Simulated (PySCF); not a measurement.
**Steps of a relaxation of [Gd(NC)2]+**

[Gd(NC)2]+ (singlet in the valence; each metal's 4f electrons, 7 of them, lie in its core potential, out of spins and levels). PySCF 2.14.0, RKS PBE0, Gd lcecp-1-SVP with ECP53, N def2-SVP, C def2-SVP; non-relativistic Hamiltonian with scalar-relativistic core potentials where named; density fitting; no spin-orbit coupling. Origin of the start: template. Columns: position (Å) and force (eV/Å). Energies are counted from the last step; some of the 13 steps are shown. Forces carry noise of the integration grid, about 0.01 to 0.03 eV/Å.

Run from Python with OMP_NUM_THREADS=2. Where DIIS fails, smearing, a level shift and second-order steps follow.
It took 25 s on 2 threads of Intel(R) Xeon(R) 6975P-C (Granite Rapids) (shared host), from the converged density of the start.

```xyz
5
step 0  E = 0.823 eV
Gd    0.0000    0.0000   -0.2934     0.00    0.00    2.12
N     2.1498    0.0000    0.6686    -4.05    0.00   -1.71
C     3.2268    0.0000    1.1506     1.46    0.00    0.65
N    -2.1498    0.0000    0.6686     4.05    0.00   -1.71
C    -3.2268    0.0000    1.1506    -1.46    0.00    0.65
```

```xyz
5
step 4  E = 0.041 eV
Gd    0.0000    0.0000   -0.3916     0.00    0.00    0.21
N     1.8725    0.0000    0.6712    -0.60    0.00   -0.22
C     2.9453    0.0000    1.1972     0.20    0.00    0.12
N    -1.8725    0.0000    0.6712     0.60    0.00   -0.22
C    -2.9453    0.0000    1.1972    -0.20    0.00    0.12
```

```xyz
5
step 8  E = 0.004 eV
Gd    0.0000    0.0000   -0.5313     0.00    0.00   -0.03
N     1.7515    0.0000    0.6663     0.15    0.00    0.04
C     2.7858    0.0000    1.2720    -0.11    0.00   -0.02
N    -1.7515    0.0000    0.6663    -0.15    0.00    0.04
C    -2.7858    0.0000    1.2720     0.11    0.00   -0.02
```

Where does the relaxation end?

It converges at step 12 in C2v:
```xyz
5
step 12  E = 0
Gd    0.0000    0.0000   -0.5730
N     1.7510    0.0000    0.6289
C     2.7218    0.0000    1.3302
N    -1.7510    0.0000    0.6289
C    -2.7218    0.0000    1.3302
```

How did the contacts change?


| contact | start (Å) | end (Å) |
| --- | --- | --- |
| Gd1–N2 (NC) | 2.355 | 2.124 |
| Gd1–N4 (NC) | 2.355 | 2.124 |


An lcecp potential fixes the number of 4f electrons, so in runs with it no electron can move into or out of that shell.
